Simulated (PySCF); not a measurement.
Compound: C₅H₅ClNO (doublet state).
Z-matrix (Å and degrees, GFN2-xTB geometry), rows numbered from 1:
```
O 
C   1  1.2047
N   2  1.3674  1  124.80
C   3  1.3676  2  123.76  1    -0.30
C   4  1.3833  3  122.31  2   179.98
C   5  1.3432  4  124.64  3  -178.03
C   6  1.2831  5  171.85  4   -98.92
Cl  7  1.7734  6  122.06  5     7.10
H   2  1.1034  1  123.58  3   179.89
H   3  1.0121  2  118.86  1   179.85
H   4  1.0776  3  115.26  2    -0.49
H   5  1.0860  4  118.26  3    -1.30
H   7  1.0775  6  126.73  5  -172.82
```

The hyperfine couplings belong to this conformer and change with its torsions.

Identity: `O=CN/C=C/[C]=C\Cl` [radical].

Level of theory: PySCF, UKS B3LYP, pcH-1 on C Cl H N O, non-relativistic, mean-field spin-orbit, GIAO. Geometry: GFN2-xTB, one conformer, isolated molecule. The geometry wasn't refined by DFT: couplings that depend on bond lengths, twists or pyramidal angles can differ widely from those at the functional's own minimum. Stability of the SCF solution: not tested.

Task: Match the computed a_iso(13C) values +55.0, +49.6, -42.7, -7.5 MHz with the sites C4; C5; C6; C7.

Result: 
```json
{"site": "C4", "a_iso (MHz)": "+49.6", "ρ(0) (bohr⁻³)": "+0.0441", "position": "largest spin population", "distance from C4 (Å)": "0.00", "spin population": "+0.54", "largest |T| (MHz)": "88.6"}
{"site": "C5", "a_iso (MHz)": "-42.7", "ρ(0) (bohr⁻³)": "-0.0380", "position": "1 bond from C6", "distance from C4 (Å)": "1.38", "spin population": "-0.21", "largest |T| (MHz)": "24.2"}
{"site": "C6", "a_iso (MHz)": "+55.0", "ρ(0) (bohr⁻³)": "+0.0492", "position": "a main spin site", "distance from C4 (Å)": "2.41", "spin population": "+0.53", "largest |T| (MHz)": "85.2"}
{"site": "C7", "a_iso (MHz)": "-7.5", "ρ(0) (bohr⁻³)": "-0.0067", "position": "1 bond from C6", "distance from C4 (Å)": "3.60", "spin population": "-0.07", "largest |T| (MHz)": "9.2"}
```

ρ(0) is the spin density at the nucleus and T the dipolar tensor; a_iso includes a spin–orbit part. Largest spin populations (Mulliken): C4 (+0.54), C6 (+0.53), C5 (-0.21) and O1 (+0.08). The positive populations add up to 1.31 and the negative ones to -0.31, together 2S = 1. The angles at C4 add up to 360.0°, so it is planar. Main spin sites, with 60 % or more of the largest population: C4, C6; positions count bonds from the nearest.

C6, the radical centre as drawn in `O=CN/C=C/[C]=C\Cl`, holds a spin population of +0.53 out of 1.

On one thread of an Intel Xeon at 2.60 GHz, on a shared host, this took 69 s wall (with the writing of density and orbital grids) and 0.90 GiB of memory at its peak.
